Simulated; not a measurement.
Computed with an electronic-structure code on PBE0-D4/def2-TZVP structures; ΔE is electronic, products minus reactants. CCSD(T)/CBS is the MP2 limit (def2-TZVPP, def2-QZVPP) plus CCSD(T) − MP2 in def2-TZVPP, frozen cores. This one scheme is used for every species. DFT in def2-TZVPP. B3LYP here is the variant with VWN-RPA as its local correlation; programs differ in this. One conformer a species, not always the lowest.

`C[CH2][Al]([OH])[OH]` + NH₃ → `N[CH2][Al]([OH])[OH]` + CH₄  (substitution at a C–C bond)

```
             level  ΔE (kJ/mol)  difference from CCSD(T)/CBS
           ωB97X-V         38.8                         -4.8
               PBE         37.5                         -6.1
             B3LYP         36.9                         -6.7
     HF/def2-TZVPP         39.3                         -4.3
    MP2/def2-TZVPP         44.9                          1.3
   CCSD/def2-TZVPP         42.5                         -1.1
CCSD(T)/def2-TZVPP         42.4                         -1.2
    MP2/def2-QZVPP         45.7                          2.1
SCS-MP2/def2-QZVPP         43.3                         -0.3
    CCSD/CBS(def2)         43.8                          0.2
       CCSD(T)/CBS         43.6                            0
```

Largest T1 diagnostic among the species: 0.012.

In def2-TZVPP, CCSD(T) changes the Hartree–Fock value by +3.1 kJ/mol (the triples alone add −0.1 kJ/mol) and MP2 changes it by +5.6 kJ/mol.

CCSD(T)/CBS has its own doubt, a few kJ/mol and more with outer-core shells, so smaller differences from it don't rank the levels.

Wall-clock times of runs on species here (4 to 12 atoms): PBE0-D4/def2-TZVPP single point (4 runs), 0.25 to 3.1 s each on 2 to 4 threads; CCSD(T)/def2-QZVPP single point (2 runs), 4.8 to 10 s each on 2 threads; PBE0-D4/def2-TZVP relaxation (4 runs), 0.85 to 63 s each on 2 to 4 threads; CCSD(T)/def2-TZVPP single point (4 runs), 0.55 s to 2.9 min each on 2 to 4 threads. They ran on AMD EPYC 7R13 or Arm Neoverse V1 (where recorded). Some hosts were shared, so the times are rough. The program was a development build.
